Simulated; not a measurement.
Isolated molecules relaxed with PBE0-D4/def2-TZVP; ΔE leaves out vibrations. CBS: MP2 limit from def2 TZ/QZ plus the TZ coupled-cluster correction, frozen cores. This one scheme is used for every species. Functionals use def2-TZVPP. B3LYP here is the variant with VWN-RPA as its local correlation; programs differ in this. One conformer a species, not always the lowest.

Reaction (formal exchange of groups at a C–N bond): `BNCOC=C` + `C#C` → `C#CCOC=C` + `BN`

```
             level  ΔE (eV)
          B3LYP-D4    -0.23
             B3LYP    -0.25
SCS-MP2/def2-TZVPP    -0.21
    MP2/def2-QZVPP    -0.22
```

(1) What does CCSD(T)/CBS give? (An estimate is asked.)

Largest T1 diagnostic among the species: 0.013.

Answers

(1) Computed: -0.19 eV. The listed levels differ from it by -0.04, -0.06, -0.02, -0.03 eV.

CCSD(T)/CBS has its own doubt, a few kJ/mol and more with outer-core shells, so smaller differences from it don't rank the levels.

Wall times of runs on species here: CCSD(T)/def2-TZVPP single point (4 runs), 1.1 s to 7.6 min each. They ran on 2 to 4 threads of Intel Xeon Platinum 8488C (where recorded). Some shared hosts; development build.
